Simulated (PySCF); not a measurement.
SMILES C(C)(=O)[O][Al]([OH])[OH] (PBE0/def2-SVP optimised geometry):

```
12

Al     0.444     0.676     0.000
O     -0.424    -0.647    -1.078
C     -0.812    -1.197     0.001
C     -1.697    -2.391    -0.001
O     -0.421    -0.650     1.079
H     -1.562    -2.971     0.920
H     -1.513    -3.002    -0.893
H     -2.740    -2.038    -0.039
O     -0.412     2.140     0.000
H      0.004     3.002     0.012
O      2.140     0.676     0.000
H      2.740    -0.069    -0.006
```

Method: PySCF with PBE0/def2-TZVP.

What are the frontier orbital energies and the dipole moment?

HOMO-2 -9.17 eV, HOMO-1 -8.92 eV, HOMO -8.53 eV, LUMO -0.67 eV, LUMO+1 0.40 eV; dipole moment 2.93 D.

On the same geometry PBE/def2-TZVP in PySCF gives HOMO-2 -7.44 eV, HOMO-1 -7.19 eV, HOMO -6.83 eV, LUMO -1.75 eV, LUMO+1 -0.46 eV; dipole moment 2.76 D.

Meta-Löwdin charges at PBE0/def2-TZVP: Al1 1.29, O2 -0.51, C3 0.55, C4 -0.38, O5 -0.51, H6 0.15, H7 0.15, H8 0.16, O9 -0.80, H10 0.35, O11 -0.80, H12 0.35.
